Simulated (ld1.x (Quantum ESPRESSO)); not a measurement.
**An odd input for ld1.x (Quantum ESPRESSO) 7.5 (titanium (Ti))**

Command:

```bash
ld1.x < Ti.in > Ti.out
```

Input:

```
&input
   title='Ti', zed=22., rel=1, dft='PW91', iswitch=3,
   config='[Ar] 3d2 4s2 4p0',
   nld=3, rlderiv=2.40, eminld=-7.0, emaxld=5.0, deld=0.02
 /
 &inputp
   pseudotype=3, tm=.true., lloc=-1, rcloc=1.70,
   nlcc=.false.,
   file_pseudopw='Ti.UPF', file_wfcaegen='ae.wfc', file_wfcncgen='nc.wfc', file_beta='beta', file_chi='chi', file_wfcusgen='us.wfc'
 /
6
3S  1  0   2.00   0.00  1.35  1.45  0.0
4S  2  0   2.00   0.00  1.35  1.45  0.0
3P  2  1   6.00   0.00  1.65  1.85  0.0
4P  3  1   0.00   0.00  1.65  1.85  0.0
3D  3  2   2.00   0.00  1.80  2.20  0.0
3D  3  2   0.00   1.55  1.80  2.20  0.0
 &test
   configts(1)='3p6 3d2 4s2 4p0'
 /
```

Output (end):

```
       Zero norm: self consistency problem; state:  3 (l=  0, j=0.0)
       Zero norm: self consistency problem; state:  3 (l=  0, j=0.0)
       Zero norm: self consistency problem; state:  3 (l=  0, j=0.0)
       Zero norm: self consistency problem; state:  3 (l=  0, j=0.0)
       Zero norm: self consistency problem; state:  3 (l=  0, j=0.0)
       Zero norm: self consistency problem; state:  3 (l=  0, j=0.0)
       Zero norm: self consistency problem; state:  3 (l=  0, j=0.0)
       Zero norm: self consistency problem; state:  3 (l=  0, j=0.0)
       Zero norm: self consistency problem; state:  3 (l=  0, j=0.0)
       Zero norm: self consistency problem; state:  3 (l=  0, j=0.0)
       Zero norm: self consistency problem; state:  3 (l=  0, j=0.0)
       Zero norm: self consistency problem; state:  3 (l=  0, j=0.0)
       Zero norm: self consistency problem; state:  3 (l=  0, j=0.0)
       Zero norm: self consistency problem; state:  3 (l=  0, j=0.0)
       Zero norm: self consistency problem; state:  3 (l=  0, j=0.0)
       Zero norm: self consistency problem; state:  3 (l=  0, j=0.0)
       Zero norm: self consistency problem; state:  3 (l=  0, j=0.0)
       Zero norm: self consistency problem; state:  3 (l=  0, j=0.0)
       Zero norm: self consistency problem; state:  3 (l=  0, j=0.0)
       Zero norm: self consistency problem; state:  3 (l=  0, j=0.0)
       Zero norm: self consistency problem; state:  3 (l=  0, j=0.0)
       Zero norm: self consistency problem; state:  3 (l=  0, j=0.0)
       Zero norm: self consistency problem; state:  3 (l=  0, j=0.0)
       Zero norm: self consistency problem; state:  3 (l=  0, j=0.0)
       Zero norm: self consistency problem; state:  3 (l=  0, j=0.0)
       Zero norm: self consistency problem; state:  3 (l=  0, j=0.0)
       Zero norm: self consistency problem; state:  3 (l=  0, j=0.0)
       Zero norm: self consistency problem; state:  3 (l=  0, j=0.0)
       Zero norm: self consistency problem; state:  3 (l=  0, j=0.0)
       Zero norm: self consistency problem; state:  3 (l=  0, j=0.0)
       Zero norm: self consistency problem; state:  3 (l=  0, j=0.0)
       Zero norm: self consistency problem; state:  3 (l=  0, j=0.0)
       Zero norm: self consistency problem; state:  3 (l=  0, j=0.0)
       Zero norm: self consistency problem; state:  3 (l=  0, j=0.0)
       Zero norm: self consistency problem; state:  3 (l=  0, j=0.0)
       Zero norm: self consistency problem; state:  3 (l=  0, j=0.0)
       Zero norm: self consistency problem; state:  3 (l=  0, j=0.0)
       Zero norm: self consistency problem; state:  3 (l=  0, j=0.0)

 %%%%%%%%%%%%%%%%%%%%%%%%%%%%%%%%%%%%%%%%%%%%%%%%%%%%%%%%%%%%%%%%%%%%%%%%%%%%%%
     Error in routine run_pseudo (1):
     Errors in PS-KS equation
 %%%%%%%%%%%%%%%%%%%%%%%%%%%%%%%%%%%%%%%%%%%%%%%%%%%%%%%%%%%%%%%%%%%%%%%%%%%%%%

     stopping ...
```

This input was made by a single change from one that runs to its end. What was changed?

The change: 3s left out of the test configuration. The program stops in the test that follows the generation: "run_pseudo: Errors in PS-KS equation".

Of two timed runs behind this (1 unconverged or failed), the shorter lasted 1.2 s of wall time and the longer 3.3 s, on one thread (processor not recorded).
